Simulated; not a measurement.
Computed with an electronic-structure code on PBE0-D4/def2-TZVP structures; ΔE is electronic, products minus reactants. CCSD(T)/CBS adds triple-zeta CCSD(T) − MP2 to the extrapolated MP2 energy (def2 sets, frozen cores). Functionals use def2-TZVPP. B3LYP here is the variant with VWN-RPA as its local correlation; programs differ in this. Each species was taken in one conformer, which may not be the lowest.

`ClB(Cl)B(Cl)Cl` + `FC(F)(F)S` → `SB(Cl)Cl` + `FC(F)(F)B(Cl)Cl`  (formal exchange of groups at a B–B bond)

```csv
level,ΔE (kJ/mol),difference from CCSD(T)/CBS
LDA (SPW92),-117.9,-2.7
PBE-D4,-112.8,2.4
BLYP-D4,-112.6,2.6
B97M-V,-117.8,-2.6
B3LYP-D4,-114.4,0.8
r2SCANh-D4,-117.8,-2.6
PBE-QIDH,-118.9,-3.7
PBE,-112.8,2.4
B3LYP,-114.1,1.1
r2SCAN0,-118.5,-3.3
CAM-B3LYP,-116.1,-0.9
MP2/def2-SVP,-136.1,-20.9
SCS-MP2/def2-TZVPP,-119.3,-4.1
HF/def2-QZVPP,-112.3,2.9
MP2/def2-QZVPP,-121.8,-6.6
HF/CBS(def2),-112.1,3.1
CCSD(T)/CBS,-115.2,0
```

Largest T1 diagnostic among the species: 0.013.

Leaving LDA and LC-ωPBE aside and taking each functional with its dispersion term where it has one, the values, not all of them listed here, spread over 6.8 kJ/mol, from PBE-QIDH to revPBE-D4. LDA lies −5.1 kJ/mol from PBE without D4. At CCSD(T), def2-SVP lies −14.4 kJ/mol from the extrapolated value and def2-TZVPP −1.3 kJ/mol. From BLYP to BHLYP (50 % exact exchange), in def2-TZVPP and without D4, ΔE moves by −4.6 kJ/mol.

CCSD(T)/CBS has its own doubt, a few kJ/mol and more with outer-core shells, so smaller differences from it don't rank the levels.

Wall times of runs on species here (5 to 7 atoms): BLYP-D4/def2-TZVPP single point (4 runs), 1.1 to 2.4 s each; PBE0-D4/def2-TZVPP single point (4 runs), 1.4 to 3.9 s each; B97M-V/def2-TZVPP single point (4 runs), 3.1 to 10 s each; PBE0-D4/def2-TZVP vibrational analysis (4 runs), 34 s to 2.5 min each. They ran on 2 to 4 threads of Arm Neoverse V1 (where recorded). Some hosts were shared, so the times are rough. The program was a development build.
